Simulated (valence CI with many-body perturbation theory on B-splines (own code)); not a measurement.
Results of a calculation; reference values are marked as such.
Energy levels of Cf33+

Level of theory: valence CI with perturbative core correlation (CI+MBPT): five valence electrons over a frozen Dirac-Fock core [Kr] 4d10 4f14, a basis of 9 s, 9 p, 8 d, 6 f, 3 g, 1 h functions for each j, with the one-electron correlation potential Σ1, the two-electron term Σ2, the three-electron term Σ3, Breit, model QED; selected CI, second order for the rest, scaled by the run's own slope (own B-spline code, finite nucleus).

The last digits are not significant, and no measured levels were compared; by estimate large intervals hold to a few tenths of a per cent, small ones and those within an open d or f shell to about a per cent. The list stops below the first excitations out of the core.

Levels 1 to 10 of 10, with energies above the lowest level, (5s^2 5p1/2^2 5p3/2) J=3/2. "Leading %" is the weight of the configuration and term that name the level; weights of strongly mixed levels are sums over their largest components and can fall short, so below about 35 % the name and the second component can differ from the true leading terms, or belong to a minority configuration. In the jj column 3d3/2^4 stands for four electrons in 3d with j = 3/2.

| No. | Configuration | Term | J | E (eV) | Leading % | Second component | Leading jj | g |
| --- | --- | --- | --- | --- | --- | --- | --- | --- |
| 1 | 5s2 5p3 | 2P° | 3/2 | 0.00 | 48 | 27 % 5s2 5p3 2D° | 5s^2 5p1/2^2 5p3/2 (99 %) | 1.351 |
| 2 | 5s2 5p3 | 4S° | 3/2 | 102.14 | 55 | 44 % 5s2 5p3 2D° | 5s^2 5p1/2 5p3/2^2 (99 %) | 1.462 |
| 3 | 5s2 5p3 | 2D° | 5/2 | 105.81 | 99 |  | 5s^2 5p1/2 5p3/2^2 (99 %) | 1.197 |
| 4 | 5s2 5p3 | 2P° | 1/2 | 110.57 | 99 |  | 5s^2 5p1/2 5p3/2^2 (99 %) | 0.661 |
| 5 | 5s2 5p2 5d | 2D | 3/2 | 123.25 | 41 | 34 % 5s2 5p2 5d 4F | 5s^2 5p1/2^2 5d3/2 (99 %) | 0.788 |
| 6 | 5s2 5p2 5d | 2D | 5/2 | 146.62 | 33 | 20 % 5s2 5p2 5d 4D | 5s^2 5p1/2^2 5d5/2 (97 %) | 1.209 |
| 7 | 5s 5p4 | 4P | 5/2 | 182.26 | 68 | 28 % 5s 5p4 2D | 5s 5p1/2^2 5p3/2^2 (95 %) | 1.470 |
| 8 | 5s 5p4 | 2S | 1/2 | 192.34 | 61 | 26 % 5s 5p4 4P | 5s 5p1/2^2 5p3/2^2 (95 %) | 2.066 |
| 9 | 5s 5p4 | 2P | 3/2 | 193.29 | 45 | 34 % 5s 5p4 2D | 5s 5p1/2^2 5p3/2^2 (93 %) | 1.184 |
| 10 | 5s2 5p3 | 2P° | 3/2 | 213.44 | 51 | 28 % 5s2 5p3 2D° | 5s^2 5p3/2^3 (99 %) | 1.315 |

The ionisation energy to 5s2 5p2 3P_0 of the next ion comes out as 1115.7 eV (NIST: 1120 ± 60 eV (theoretical)). All 10 levels together are meant to be complete up to 220.94 eV.

Cost: the run behind this needed 2.8 min of wall time on one thread of Arm Neoverse N1. The host was shared, so the time is rough.
